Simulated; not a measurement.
Values are calculated unless marked as measured or tabulated.
Ionisation ladder of plutonium, from Pu44+ to Pu65+. Each ion is in the ground configuration listed by NIST, and IE = E(next ion) - E(this ion). Level of theory: Dirac Kohn-Sham, relativistic LDA (MacDonald-Vosko exchange, VWN5 correlation), spin-unpolarised, spherical densities, finite nucleus; open shells fill j = l - 1/2 first; Fermi nuclear charge, rms radius 5.8948 fm (a radial shooting solver on a logarithmic mesh with Libxc functionals).

Pu44+: configuration [Kr] 4d10 4f4; E (hartree) -28382.9988; IE, Delta-SCF (eV) 2165.1; IE, NIST (eV) 2150; kind theory; error (eV) +15.1
Pu45+: configuration [Kr] 4d10 4f3; E (hartree) -28303.4329; IE, Delta-SCF (eV) 2242.8; IE, NIST (eV) 2230; kind theory; error (eV) +12.8
Pu46+: configuration [Kr] 4d10 4f2; E (hartree) -28221.0108; IE, Delta-SCF (eV) 2321.6; IE, NIST (eV) 2310; kind theory; error (eV) +11.6
Pu47+: configuration [Kr] 4d10 4f1; E (hartree) -28135.6952; IE, Delta-SCF (eV) 2401.3; IE, NIST (eV) 2390; kind theory; error (eV) +11.3
Pu48+: configuration [Kr] 4d10; E (hartree) -28047.4489; IE, Delta-SCF (eV) 2773.0; IE, NIST (eV) 2774; kind theory; error (eV) -1.0
Pu49+: configuration [Kr] 4d9; E (hartree) -27945.5420; IE, Delta-SCF (eV) 2846.8; IE, NIST (eV) 2844; kind theory; error (eV) +2.8
Pu50+: configuration [Kr] 4d8; E (hartree) -27840.9256; IE, Delta-SCF (eV) 2921.1; IE, NIST (eV) 2918; kind theory; error (eV) +3.1
Pu51+: configuration [Kr] 4d7; E (hartree) -27733.5783; IE, Delta-SCF (eV) 2996.0; IE, NIST (eV) 2997; kind theory; error (eV) -1.0
Pu52+: configuration [Kr] 4d6; E (hartree) -27623.4789; IE, Delta-SCF (eV) 3071.4; IE, NIST (eV) 3072; kind theory; error (eV) -0.6
Pu53+: configuration [Kr] 4d5; E (hartree) -27510.6067; IE, Delta-SCF (eV) 3147.4; IE, NIST (eV) 3146; kind theory; error (eV) +1.4
Pu54+: configuration [Kr] 4d4; E (hartree) -27394.9411; IE, Delta-SCF (eV) 3291.9; IE, NIST (eV) 3290; kind theory; error (eV) +1.9
Pu55+: configuration [Kr] 4d3; E (hartree) -27273.9643; IE, Delta-SCF (eV) 3370.9; IE, NIST (eV) 3366; kind theory; error (eV) +4.9
Pu56+: configuration [Kr] 4d2; E (hartree) -27150.0874; IE, Delta-SCF (eV) 3450.3; IE, NIST (eV) 3449; kind theory; error (eV) +1.3
Pu57+: configuration [Kr] 4d1; E (hartree) -27023.2902; IE, Delta-SCF (eV) 3530.3; IE, NIST (eV) 3527; kind theory; error (eV) +3.3
Pu58+: configuration [Kr]; E (hartree) -26893.5531; IE, Delta-SCF (eV) 3837.0; IE, NIST (eV) 3836; kind theory; error (eV) +1.0
Pu59+: configuration [Ar] 3d10 4s2 4p5; E (hartree) -26752.5449; IE, Delta-SCF (eV) 3913.9; IE, NIST (eV) 3911; kind theory; error (eV) +2.9
Pu60+: configuration [Ar] 3d10 4s2 4p4; E (hartree) -26608.7116; IE, Delta-SCF (eV) 3991.0; IE, NIST (eV) 3993; kind theory; error (eV) -2.0
Pu61+: configuration [Ar] 3d10 4s2 4p3; E (hartree) -26462.0457; IE, Delta-SCF (eV) 4068.2; IE, NIST (eV) 4068; kind theory; error (eV) +0.2
Pu62+: configuration [Ar] 3d10 4s2 4p2; E (hartree) -26312.5427; IE, Delta-SCF (eV) 4505.6; IE, NIST (eV) 4496; kind theory; error (eV) +9.6
Pu63+: configuration [Ar] 3d10 4s2 4p1; E (hartree) -26146.9636; IE, Delta-SCF (eV) 4590.3; IE, NIST (eV) 4585; kind theory; error (eV) +5.3
Pu64+: configuration [Ar] 3d10 4s2; E (hartree) -25978.2736; IE, Delta-SCF (eV) 4819.3; IE, NIST (eV) 4807; kind theory; error (eV) +12.3
Pu65+: configuration [Ar] 3d10 4s1; E (hartree) -25801.1680; IE, Delta-SCF (eV) 4899.9; IE, NIST (eV) 4890; kind theory; error (eV) +9.9

Reference values: NIST Atomic Spectra Database (exp. = measured, semi-emp. = semi-empirical, theory = theoretical value adopted there). The ionisation energy per charge of the ion left behind rises most, in proportion, at Pu48+ ([Kr] 4d10), from 50.027 to 56.592 eV. Spin polarisation and multiplet splitting are left out, so open shells lie too high by an amount that depends on their filling.

Beside tabulated values, note that spin-unpolarised runs miss the spin-polarisation part of the exchange energy of open shells.

Timing: 23 timed runs behind this needed 0.07 to 0.17 s of wall time each (median 0.1 s), on one thread (processor not recorded).
